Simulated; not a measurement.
A search over several starts for the lowest SCF solution of Cd(CN)2 (CdC₂N₂) at the given spin, in a small basis.

```yaml
crystal:
  periodic: [false, false, false]
  atoms:
    - {symbol: Cd, position_ang: [0.006632, 0.002439, -0.000033]}
    - {symbol: C, position_ang: [0.007320, 0.012718, 2.040948]}
    - {symbol: N, position_ang: [0.001311, 0.016558, 3.207415]}
    - {symbol: C, position_ang: [-0.001204, -0.010250, -2.040981]}
    - {symbol: N, position_ang: [-0.014060, -0.021464, -3.207349]}
basis:
  gaussian: {orbitals: def2-SVP, initial_orbitals: start.molden}
hamiltonian: {xc: pbe0, dispersion: d4}
output: {orbitals: {seedname: orbitals}}
```

The file start.molden holds the orbitals of an earlier run on this structure, at another level or in another basis.

```sh
$ dft run in.yaml --threads 4 --pin off --events-out ev --progress --plain --max-ram 3916MiB
```

Output, abridged:

```
Functional definition: PBE0
904 factors; integrals over basis functions are off by at most 8.6e-4 eV
mean field evaluation 1: about -9606.2758 eV, gradient 3.2e0 eV
mean field evaluation 2: about -9606.3074 eV, gradient 3.8e-2 eV
mean field evaluation 4: about -9606.5844 eV, gradient 2.5e-3 eV
mean field evaluation 8: about -9597.4799 eV, gradient 6.0e1 eV
mean field evaluation 16: about -9606.5844 eV, gradient 4.3e-2 eV
mean field -9606.58442386 eV, -353.0354659999 hartree, gradient 3.9e-5 eV, S^2 0.000000; 1 other end points of the search recorded, 0 dependent functions left out
reference -9606.58445257 eV, -353.0354670550 hartree; 23, 23 occupied and 64, 64 virtual orbitals, 904 factors
Total energy: -9606.67749716 eV, -353.0388863809 hartree
```

Run time 1 s (4 threads of Arm Neoverse V2 on a shared host).

In the def2 sets Cd takes a core potential; there is no spin–orbit coupling.
